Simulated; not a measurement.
All-electron atom: Th I in [Rn] 6d2 7s2. Calculated with a radial shooting solver on a logarithmic mesh with Libxc functionals: scalar-relativistic Kohn-Sham, BLYP, spin-unpolarised, spherical densities, point nucleus.

Radial electron density D(r) = 4 pi r^2 rho(r):

| r (bohr) | D(r) (e/bohr) |
|---|---|
| 0.0009044 | 17.40 |
| 0.001061 | 21.51 |
| 0.001246 | 26.46 |
| 0.001462 | 32.35 |
| 0.001715 | 39.29 |
| 0.002013 | 47.33 |
| 0.002362 | 56.47 |
| 0.002772 | 66.64 |
| 0.003253 | 77.63 |
| 0.003817 | 89.07 |
| 0.00448 | 100.4 |
| 0.005257 | 110.9 |
| 0.006169 | 119.8 |
| 0.007182 | 125.8 |
| 0.008428 | 128.9 |
| 0.00989 | 128.5 |
| 0.01161 | 124.9 |
| 0.01362 | 119.5 |
| 0.01598 | 114.8 |
| 0.01876 | 113.8 |
| 0.02201 | 119.2 |
| 0.02583 | 131.6 |
| 0.03031 | 149.0 |
| 0.03557 | 165.9 |
| 0.04174 | 175.3 |
| 0.04899 | 172.4 |
| 0.05749 | 159.0 |
| 0.06746 | 143.9 |
| 0.07917 | 138.9 |
| 0.0929 | 148.4 |
| 0.109 | 163.7 |
| 0.1279 | 167.2 |
| 0.1501 | 149.1 |
| 0.1762 | 119.7 |
| 0.2068 | 101.8 |
| 0.2426 | 106.0 |
| 0.2847 | 118.1 |
| 0.3341 | 115.2 |
| 0.3921 | 91.57 |
| 0.4601 | 62.62 |
| 0.54 | 44.42 |
| 0.6337 | 38.02 |
| 0.7436 | 34.28 |
| 0.8727 | 27.41 |
| 1.024 | 19.18 |
| 1.192 | 13.40 |
| 1.399 | 10.07 |
| 1.642 | 8.022 |
| 1.927 | 6.040 |
| 2.261 | 4.130 |
| 2.653 | 2.698 |
| 3.114 | 1.825 |
| 3.654 | 1.287 |
| 4.288 | 0.8743 |
| 5.032 | 0.5260 |
| 5.905 | 0.2659 |
| 6.929 | 0.1091 |
| 8.132 | 0.03535 |
| 9.543 | 0.008845 |
| 11.2 | 0.001668 |
| 13.14 | 0.0002302 |

D(r) has 4 maxima, at r = 0.00891, 0.0438, 0.122, 0.304 bohr, and minima at 0.0179, 0.0773, 0.215 bohr, inside which lie 1.85, 10.88, 30.00 electrons.

Time and hardware: the calculation behind this took 0.22 s of wall time on one thread (processor not recorded).
